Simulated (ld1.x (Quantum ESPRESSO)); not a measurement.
## Scattering properties, TM potential for indium (In)

ld1.x (Quantum ESPRESSO) 7.5 input, shortened:

```
&input
   title='In', zed=49., rel=1, dft='PBE', iswitch=3,
   config='[Kr] 4d10 5s2 5p0.5'
 /
 &inputp
   pseudotype=2, tm=.true., lloc=1,
   nlcc=.false.
 /
3
5S  1  0   2.00   0.00  1.70  1.70  0.0
4D  3  2  10.00   0.00  1.15  1.15  0.0
5P  2  1   0.50   0.00  2.75  2.75  0.0
 &test
   configts(1)='4d10 5s2 5p0.5'
 /
```

The phase is arctan(r·u′/u) with u = r·R(r), unwrapped; energies in Ry, scanned from -4 to 5 Ry. A pole is an energy at which the radial function vanishes at the test radius. The pseudo phase is shifted by a multiple of π to meet the all-electron one at the reference energy, and phase errors are pseudo minus all-electron; the curves can meet again beyond the range given. Levels narrower than the energy grid can be missing from the lists of poles.

| channel | radius (bohr) | reference energy (Ry) | poles, all-electron | poles, pseudo | unbroken range about the reference energy with phases within 0.05 rad | phase error 1 Ry above the reference energy (rad) |
| --- | --- | --- | --- | --- | --- | --- |
| s | 3.01 | -0.84 | -0.01 | -0.04, 3.03 | below 0.8 | -0.013 |
| p | 3.01 | -0.39 | 0.99 | 0.95 | below 2.2 | -0.005 |
| d | 3.01 | -1.63 | -1.58, 2.83 | -1.58, 3.72 | below 0.0 | +0.014 |

Phases in the p channel:

| E (Ry) | all-electron | pseudo |
| --- | --- | --- |
| -4.00 | 1.387 | 1.386 |
| -3.52 | 1.371 | 1.370 |
| -3.04 | 1.351 | 1.350 |
| -2.56 | 1.322 | 1.321 |
| -2.08 | 1.280 | 1.279 |
| -1.60 | 1.208 | 1.207 |
| -1.12 | 1.053 | 1.051 |
| -0.64 | 0.512 | 0.511 |
| -0.16 | -0.918 | -0.919 |
| 0.32 | -1.383 | -1.387 |
| 0.80 | -1.533 | -1.540 |
| 1.28 | -1.617 | -1.629 |
| 1.76 | -1.685 | -1.707 |
| 2.24 | -1.759 | -1.809 |
| 2.72 | -1.870 | -2.018 |
| 3.20 | -2.113 | -2.873 |
| 3.68 | -2.974 | -4.178 |
| 4.16 | -4.097 | -4.480 |
| 4.64 | -4.415 | -4.590 |

The calculation behind this took 1.2 s (wall time) on one thread (processor not recorded).
